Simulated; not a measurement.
The gradient vanishes at this geometry of HfOF2.

```xyz
4

Hf    -0.0250     0.0000     0.0000
F     -0.8531     0.0000     1.7588
F     -0.8531     0.0000    -1.7588
O      1.7311     0.0000     0.0000
```
Charge 0, spin multiplicity 1.

Question: Is this stationary point a minimum or a saddle point for PBE0-D3(BJ)/def2-TZVP with def2 ECPs, restricted? Give the evidence from the Hessian.

Answer: First-order saddle, 84i cm⁻¹. Vibrational wavenumbers (cm⁻¹): 84i, 156, 232, 610, 615, 944. The lowest imaginary mode moves mainly O4, F2, F3. Stepping along it and relaxing lowers the energy by 1.66 kcal/mol: the bonds are kept, in a shape that is pyramidal, angles summing to 338° (that point against this one: sorted bond angles differing by up to 13°), and the point group is then Cs (minimum). The finite-difference Hessian keeps the D3 coordination weights fixed. Spin–orbit coupling is left out, which matters for heavy atoms.
